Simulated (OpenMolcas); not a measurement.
Pa3+ among 6 point charges of -1.5 e arranged as a trigonal antiprism (D3d), with a polar angle of 60.2° against the regular 54.74°.

* Program: OpenMolcas 26.06
* Method: SS-CASPT2, IPEA 0.25 Eh, imaginary shift 0.1 Eh (closed shells correlated: 6s 6p)
* Basis: ANO-RCC-VDZP [8s7p5d3f1g]
* Scalar Hamiltonian: DKH2, point nucleus
* Active space: 2 electrons in 7 orbitals (5f)
* State averaging: 2S+1 = 3 even, 21 roots; 2S+1 = 1 even, 28 roots kept (CI in the orbitals of an earlier block)
* Spin-orbit coupling: state interaction with AMFI integrals over the reference wave functions

All point charges move together. At R = 2.78 Å the width of the lowest J multiplet is 2023 cm-1, and at R = 3.21 Å it is 1162 cm-1.

**Question.** A third run gives 1346 cm-1. What distance was it run at?

**Answer.** With a power law R^-n the two known points give n = -ln(1162 / 2023) / ln(3.21 / 2.78) = 3.86. Then R = 2.78 × (2023 / 1346)^(1/3.86) = 3.089 Å. The run was at 3.09 Å, so the estimate is off by -0.001 Å.

Roots that are degenerate in the reference are averaged as groups; the widest CASPT2 spread within a group is 320 cm-1 (the 2-fold group of multiplicity 3 near 13900 cm-1 above the lowest state of its run, R = 3.09). Shifts and gaps below about the spread of the groups concerned are not significant. Over all roots computed the reference weight is 0.86 to 0.94 in R = 2.78, 0.86 to 0.94 in R = 3.09, 0.86 to 0.94 in R = 3.21; the roots of lowest weight are the least certain, and an intruder state may touch them. This is an electrostatic model: the charges have no orbitals. No measured value stands beside these numbers.

Time and hardware: 3 timed runs behind this took 12 to 15 s of wall time each, on one thread of Arm Neoverse V1 or Intel Xeon Platinum 8488C (Sapphire Rapids), where recorded. Launch command: `OMP_NUM_THREADS=1 MOLCAS_MEM=2252 MOLCAS_PROJECT=a pymolcas a.inp > a.log`. Some hosts were shared with other jobs.
